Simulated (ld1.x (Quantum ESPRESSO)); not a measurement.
Building the RRKJ potential for U (Z = 92) (LDA (PZ), scalar-relativistic).

```
Element                 : uranium (U)
Generator               : ld1.x (Quantum ESPRESSO) 7.5
Type                    : norm-conserving RRKJ (Kleinman–Bylander form)
Functional              : LDA (PZ)
Relativity              : scalar-relativistic
Frozen core             : [Xe] 4f14 5d10
Valence charge          : 14
Reference configuration : 5f3 6s2 6p6 6d1 7s2 7p0
Partial waves           : 6s (bound): rc 2.20 bohr; 6d (bound): rc 4.20 bohr; 5f (bound): rc 1.80 bohr; 6p (bound): rc 2.85 bohr
Local potential         : the p channel
Core correction         : a·sin(br)/r model core inside 1.15 bohr
rho0                    : 0.001
```

Occupied shells without a wave of their own: 7s. They enter only through the test configuration that unscreens the potential, and ld1.x also counts them in the model core charge.

All-electron outer shells of the reference configuration (LDA (PZ), scalar-relativistic, ld1.x):

```
shell  level (eV)  outermost node (bohr)  outermost maximum (bohr)
   5p     -207.17                   0.41                      0.71
   5d      -99.00                   0.43                      0.80
   6s      -48.09                   0.78                      1.35
   6p      -23.37                   0.89                      1.61
   7s       -4.40                   1.75                      3.46
   5f       -3.48                   0.44                      1.07
   6d       -2.47                   1.07                      2.41
   7p       -1.22                   2.22                      4.97
```

Question: Is a potential produced?

Answer: No. ld1.x (Quantum ESPRESSO) 7.5 stopped with "run_pseudo: Errors in PS-KS equation": the pseudo-atom solver did not find the valence states with the expected number of nodes, which is the usual sign of a ghost state. Before that it printed "Warning: n=2, l=0 expected 1 nodes, found 2".

The run behind this lasted 0.74 s of wall time on one thread (processor not recorded).
